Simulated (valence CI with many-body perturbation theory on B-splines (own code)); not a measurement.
**Ra LXXXIII: input, log and results**

Computed by configuration interaction combined with many-body perturbation theory (CI+MBPT): four valence electrons over a frozen Dirac-Fock core [He], a basis of 5 s, 5 p, 3 d, 2 f functions for each j, with the one-electron correlation potential Σ1 (screened to all orders), the two-electron term Σ2, the three-electron term Σ3, Breit, model QED; selected single and double excitations, second order for the rest, scaled by the run's own slope (own B-spline code, finite nucleus).

Command, and the settings that its task file holds:

```sh
python run_cv.py task.json out
```

```
atom Ra  Z=88  mass_number=226  rms_radius_fm=5.7211
core [He]
valence 2s2 2p2
avg = 1
basis = S
breit = 1
cap = 10000
capref = 1200
cscale = 1
de = 0.0
dress = 0
eps = 2e-08
extrap = 1
h = 0.27
hh = 1
l2 = 3
lcore = 6
maxit = 60
n2 = 5
natural = 0
nlev = 20
nno = [2, 2, 1, 1, 0]
nroot = 26
nsp = [3, 3, 2, 1, 0]
pt2 = 1
qed = 1
rpa = 1
s1 = 1
s2 = 1
s3 = 1
screen = 1
tol = 2e-05
whole = 1
```

It took 3.9 s on 1 thread of Arm Neoverse V2, on a shared host.

Log. The first blocks belong to the next ion, which gives the ionisation energy. Fields: 2J, parity (1 odd), roots, reference size, generating configurations, candidates as configurations/state functions, variational space P, stored matrix elements, Davidson steps; e2 is the range of second-order energies in hartree. The first line gives the box (bohr), its intervals, the orbitals and the steps of their self-consistent field. Window is the range of levels sought, series limit the energy at which the first omitted orbital would enter, core excitation an estimate of the first excitation out of the core, left out the lowest levels not solved, and shifts from estimates the range by which levels moved from their first estimate, all in cm⁻¹.

```
rmax 0.7 intervals 51 orbitals 25 references ['2s2 2p2', '2s 2p3', '2p4'] scf 2 t 0.3
2J=1 par=1 roots 2 ref 40 generators 2 cand 315/441 P 258/377 nnz 0 it 0
2J=1 par=1 roots 2 ref 40 generators 2 cand 89/104 P 278/405 nnz 0 it 0
   second order: generators 2 cand 69/76 e2 -0.00000 -0.00000
reference levels 448, estimated 168, window 127726684 1/cm; series limit 191659691, core excitation 699525738
2J=0 par=0 roots 7 ref 28 generators 8 cand 287/439 P 1360/1947 nnz 0 it 4
2J=0 par=0 roots 7 ref 28 generators 10 cand 293/456 P 1379/1976 nnz 0 it 4
   second order: generators 14 cand 575/907 e2 -0.00000 -0.00000
2J=2 par=0 roots 5 ref 58 generators 5 cand 676/1837 P 1173/3438 nnz 1.2e+06 it 4
2J=2 par=0 roots 5 ref 58 generators 8 cand 658/2151 P 1248/3676 nnz 1.4e+06 it 4
   second order: generators 12 cand 807/2954 e2 -0.00000 -0.00000
2J=4 par=0 roots 5 ref 64 generators 5 cand 476/1819 P 1096/3473 nnz 1.3e+06 it 4
2J=4 par=0 roots 5 ref 64 generators 7 cand 512/2656 P 1168/3748 nnz 1.5e+06 it 4
   second order: generators 9 cand 819/3780 e2 -0.00000 -0.00000
2J=4 par=1 roots 5 ref 67 generators 4 cand 477/1826 P 1090/3571 nnz 1.4e+06 it 4
2J=4 par=1 roots 5 ref 67 generators 5 cand 323/1657 P 1135/3770 nnz 1.6e+06 it 4
   second order: generators 7 cand 665/3042 e2 -0.00000 -0.00000
2J=2 par=1 roots 7 ref 62 generators 7 cand 786/2337 P 1275/3547 nnz 1.3e+06 it 4
2J=2 par=1 roots 7 ref 62 generators 10 cand 736/2598 P 1325/3755 nnz 1.4e+06 it 4
   second order: generators 13 cand 768/2923 e2 -0.00000 -0.00000
2J=6 par=1 roots 2 ref 47 generators 2 cand 382/1739 P 1029/3216 nnz 1.1e+06 it 4
2J=6 par=1 roots 2 ref 47 generators 3 cand 320/2064 P 1080/3500 nnz 1.4e+06 it 4
   second order: generators 3 cand 269/1780 e2 -0.00000 -0.00000
2J=0 par=1 roots 4 ref 24 generators 4 cand 250/322 P 1196/1761 nnz 0 it 4
2J=0 par=1 roots 4 ref 24 generators 7 cand 370/531 P 1225/1803 nnz 0 it 4
   second order: generators 10 cand 593/908 e2 -0.00000 -0.00000
left out: unestimated 185342177, estimated 139192653, shifts from estimates -1 to 1
operators 0.1
```

The Davidson iterations converged. The settings are bad on purpose, so the numbers may not be properties of the ion.

No measured spectrum was set against this ion. As an estimate, large intervals hold to a few tenths of a per cent, small ones and those within an open d or f shell to about a per cent.

| Quantity | Value |
| --- | --- |
| Valence energy | -4216.143 hartree |
| Ionisation energy | 27830 eV (NIST: 27830 ± 170 eV (theoretical)) |
| Reference configurations for the orbitals | 2s2 2p2, 2s 2p3, 2p4 |
| Radial orbitals | 25 |
| Box radius | 0.7032 bohr |
| Largest variational space | 3770 |
| Lowest levels | (2s^2 2p1/2^2) J=0 0.0, (2s^2 2p1/2 2p3/2) J=1 3207.0, (2s^2 2p1/2 2p3/2) J=2 3224.5, (2s 2p1/2^2 2p3/2) J=2 3614.7, (2s 2p1/2^2 2p3/2) J=1 3727.3, (2s^2 2p3/2^2) J=2 6473.2, (2s^2 2p3/2^2) J=0 6555.0, (2s 2p1/2 2p3/2^2) J=2 [a] 6788.3, (2s 2p1/2 2p3/2^2) J=3 6835.2, (2s 2p1/2 2p3/2^2) J=0 6924.6, (2s 2p1/2 2p3/2^2) J=1 [a] 6953.1, (2s 2p1/2 2p3/2^2) J=2 [b] 6959.4, (2s 2p1/2 2p3/2^2) J=1 [b] 6965.7, (2p1/2^2 2p3/2^2) J=2 7390.5 eV |

Levels are named by their leading jj configuration (3d3/2^4 stands for four electrons in 3d with j = 3/2), which in mixed levels can hold well under half, so a name can repeat and another be missing. Letters in brackets count levels of one name in rising energy.
